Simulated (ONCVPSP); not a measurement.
## indium: ONCV pseudisation with PBE, scalar-relativistic reference atom.

Input for ONCVPSP 4.0.1:

```
# ATOM AND REFERENCE CONFIGURATION
# atsym  z   nc   nv     iexc    psfile
  In 49.00    6    5        4      upf
#
#   n    l    f
    1    0    2.00
    2    0    2.00
    2    1    6.00
    3    0    2.00
    3    1    6.00
    3    2   10.00
    4    0    2.00
    4    1    6.00
    4    2   10.00
    5    0    2.00
    5    1    1.00
#
# PSEUDOPOTENTIAL AND OPTIMIZATION
# lmax
    2
#
#   l,   rc,      ep,       ncon, nbas, qcut
    0    1.40    0.00    3    7    9.60
    1    1.25    0.00    3    7    9.10
    2    1.05    0.00    4    9    8.90
#
# LOCAL POTENTIAL
# lloc, lpopt,  rc(5),   dvloc0
    2    5    1.05    0.00
#
# VANDERBILT-KLEINMAN-BYLANDER PROJECTORs
# l, nproj, debl
    0    2    1.40
    1    2    3.90
    2    0    1.10
#
# MODEL CORE CHARGE
# icmod, fcfact, rcfact
    0    0.00    0.00
#
# LOG DERIVATIVE ANALYSIS
# epsh1, epsh2, depsh
   -6.00    5.00    0.04
#
# OUTPUT GRID
# rlmax, drl
    6.00    0.01
#
# TEST CONFIGURATIONS
# ncnf
    4
# nvcnf
#   n    l    f
    5
    4    0    2.00
    4    1    6.00
    4    2   10.00
    5    0    2.00
    5    1    0.00
#
    5
    4    0    2.00
    4    1    6.00
    4    2   10.00
    5    0    1.00
    5    1    0.00
#
    5
    4    0    2.00
    4    1    6.00
    4    2   10.00
    5    0    0.00
    5    1    0.00
#
    5
    4    0    2.00
    4    1    6.00
    4    2    9.00
    5    0    2.00
    5    1    2.00
#
```

Command:

```bash
oncvpsp.x < In.dat > In.out
```

The program printed (shortened: citation, most of the input echo, consistency checks and plot data are left out):

```
ONCVPSP  (Optimized Norm-Conservinng Vanderbilt PSeudopotential)
scalar-relativistic version 4.0.1

#   n    l    f        energy (Ha)
    1    0    2.00    -1.0199550E+03
    2    0    2.00    -1.5271681E+02
    2    1    6.00    -1.3706868E+02
    3    0    2.00    -2.8979330E+01
    3    1    6.00    -2.3855262E+01
    3    2   10.00    -1.5901853E+01
    4    0    2.00    -4.3974108E+00
    4    1    6.00    -2.8712316E+00
    4    2   10.00    -6.8439220E-01
    5    0    2.00    -3.0176496E-01
    5    1    1.00    -9.2560952E-02

Reference configufation results
  iterations    22
  all-electron total energy (Ha)   -5.88163595D+03

Begin loop to  construct optimized pseudo wave functions
and semi-local pseudopoentials for all angular momenta

Calculating optimized projector #   1

 for l=   0

    Fraction of norm inside rc  0.957356
    Optimizing pswf for qcut=   9.60 a_B^-1,  ecut=  46.10 Ha
    Residual kinetic energy error=  8.00D-07 Ha

    Energy error per electron        Cutoff
         Ha          eV             Ha
         0.01000     0.27211       24.45
         0.00100     0.02721       31.39
         0.00010     0.00272       36.82
         0.00001     0.00027       41.16

Calculating optimized projector #   2

 for l=   0

    Fraction of norm inside rc  0.065068
    Optimizing pswf for qcut=   9.60 a_B^-1,  ecut=  46.10 Ha
    Residual kinetic energy error=  4.31D-07 Ha

    Energy error per electron        Cutoff
         Ha          eV             Ha
         0.01000     0.27211       19.48
         0.00100     0.02721       28.59
         0.00010     0.00272       35.34
         0.00001     0.00027       40.39

Calculating optimized projector #   1

 for l=   1

    Fraction of norm inside rc  0.849621
    Optimizing pswf for qcut=   9.09 a_B^-1,  ecut=  41.29 Ha
    Residual kinetic energy error=  2.04D-05 Ha

    Energy error per electron        Cutoff
         Ha          eV             Ha
         0.01000     0.27211       16.60
         0.00100     0.02721       20.70
         0.00010     0.00272       35.02
         0.00001     0.00027       78.57

Calculating optimized projector #   2

 for l=   1

    Fraction of norm inside rc  0.020806
    Optimizing pswf for qcut=   9.09 a_B^-1,  ecut=  41.29 Ha
    Residual kinetic energy error=  4.45D-06 Ha

    Energy error per electron        Cutoff
         Ha          eV             Ha
         0.01000     0.27211       11.85
         0.00100     0.02721       16.57
         0.00010     0.00272       24.05
         0.00001     0.00027       38.33

Calculating optimized projector #   1

 for l=   2

    Fraction of norm inside rc  0.460354
    Optimizing pswf for qcut=   8.90 a_B^-1,  ecut=  39.62 Ha
    Residual kinetic energy error=  1.04D-03 Ha

    Energy error per electron        Cutoff
         Ha          eV             Ha
         0.01000     0.27211       31.29
         0.00100     0.02721       39.77
         0.00010     0.00272      145.28
         0.00001     0.00027      271.83

Construct Vanderbilt / Kleinmman-Bylander projectors

B matrix Hermiticity error, ll=   0
   1   2    6.4701E-04

  Orthonormal projector coefficients  1.3482E+01  2.3841E+00

B matrix Hermiticity error, ll=   1
   1   2    2.7392E-04

  Orthonormal projector coefficients  7.0932E+00  1.7944E+00

Pseudoatom total energy -190.279735

Diagnostic tests using Vanderbilt-Kleinman-Bylander pseudopotentials
  1 or more projectors used as specified by nproj input data

   l    rcore       rmatch      e in        delta e   norm test  slope test

   0   1.4046877   1.4473371  -4.3974108   0.0000097   1.0002522   1.0002344
   0   1.4046877   1.4473371  -0.3017650   0.0000104   1.0000633   1.0000404

   1   1.2537708   1.2918380  -2.8712316   0.0000382   1.0002227   1.0002584
   1   1.2537708   1.2918380  -0.0925610   0.0000068   1.0001120   1.0000960

   2   1.0540876   1.0860920  -0.6843922   0.0000056   1.0000058   1.0000143

 Testing for bound ghosts
   n   l    E NL Schr. Eq   E Basis Diag.   E Cutoff

   1   0       -4.397401       -4.396848     96.63
   2   0       -0.301755       -0.230022     96.63

   2   1       -2.871193       -2.870980    142.12
   3   1       -0.092554        0.197138    142.12

 Testing for highly-localized positive-energy ghosts
       l    <radius>/rc     E Basis Diag.   E Cutoff

       0        0.881491       12.001061     96.63  WARNING - GHOST(+)

Test configuration 0

   n   l     f        eae           eps        diff
   1   0  2.0000-1019.95496395
   2   0  2.0000 -152.71680934
   2   1  6.0000 -137.06867834
   3   0  2.0000  -28.97933047
   3   1  6.0000  -23.85526208
   3   2 10.0000  -15.90185308
   4   0  2.0000   -4.39741076   -4.39740104    9.72D-06
   4   1  6.0000   -2.87123162   -2.87119345    3.82D-05
   4   2 10.0000   -0.68439220   -0.68438656    5.65D-06
   5   0  2.0000   -0.30176496   -0.30175456    1.04D-05
   5   1  1.0000   -0.09256095   -0.09255412    6.84D-06

    Total energies and differences
      AE_ref= -5.88163595D+03  AE_tst= -5.88163595D+03  dif=  0.00D+00
      PS_ref= -1.90279735D+02  PS_tst= -1.90279735D+02  dif=  3.69D-13
      PSP excitation error= -3.69D-13

Test configuration 1

   n   l     f        eae           eps        diff
   1   0  2.0000-1020.23088656
   2   0  2.0000 -152.99126966
   2   1  6.0000 -137.34330486
   3   0  2.0000  -29.25359294
   3   1  6.0000  -24.12953529
   3   2 10.0000  -16.17605630
   4   0  2.0000   -4.67171257   -4.67177833   -6.58D-05
   4   1  6.0000   -3.14569823   -3.14567816    2.01D-05
   4   2 10.0000   -0.95816598   -0.95815418    1.18D-05
   5   0  2.0000   -0.54849627   -0.54848481    1.15D-05

    Total energies and differences
      AE_ref= -5.88163595D+03  AE_tst= -5.88143885D+03  dif=  1.97D-01
      PS_ref= -1.90279735D+02  PS_tst= -1.90082597D+02  dif=  1.97D-01
      PSP excitation error= -3.65D-05

Test configuration 2

   n   l     f        eae           eps        diff
   1   0  2.0000-1020.62443740
   2   0  2.0000 -153.38008447
   2   1  6.0000 -137.73238653
   3   0  2.0000  -29.64280069
   3   1  6.0000  -24.51873439
   3   2 10.0000  -16.56498989
   4   0  2.0000   -5.06106775   -5.06157818   -5.10D-04
   4   1  6.0000   -3.53499747   -3.53523156   -2.34D-04
   4   2 10.0000   -1.34244364   -1.34243725    6.39D-06
   5   0  1.0000   -0.86991953   -0.86994613   -2.66D-05

    Total energies and differences
      AE_ref= -5.88163595D+03  AE_tst= -5.88073196D+03  dif=  9.04D-01
      PS_ref= -1.90279735D+02  PS_tst= -1.89375584D+02  dif=  9.04D-01
      PSP excitation error= -1.69D-04

Test configuration 3

psatom: WARNING lschvkbb convergence error n,l,iter=   3   1   4
ea(ii),et,emin,emax -1.001215E-01 -1.101336E-01 -1.101336E-01 -1.101336E-01
run_config: WARNING for fully non-local PS atom, stg. 1
 WARNING no output for configuration 4

Test configuration 4

   n   l     f        eae           eps        diff
   1   0  2.0000-1020.22175125
   2   0  2.0000 -152.99583278
   2   1  6.0000 -137.34695636
   3   0  2.0000  -29.25124766
   3   1  6.0000  -24.12719023
   3   2 10.0000  -16.17533202
   4   0  2.0000   -4.64244203   -4.64205462    3.87D-04
   4   1  6.0000   -3.10716522   -3.10681915    3.46D-04
   4   2  9.0000   -0.88891193   -0.88867960    2.32D-04
   5   0  2.0000   -0.37722966   -0.37720010    2.96D-05
   5   1  2.0000   -0.13515932   -0.13514756    1.18D-05

    Total energies and differences
      AE_ref= -5.88163595D+03  AE_tst= -5.88096320D+03  dif=  6.73D-01
      PS_ref= -1.90279735D+02  PS_tst= -1.89606983D+02  dif=  6.73D-01
      PSP excitation error= -7.22D-06
```

The run took about 3.1 s on one core of a shared server CPU.
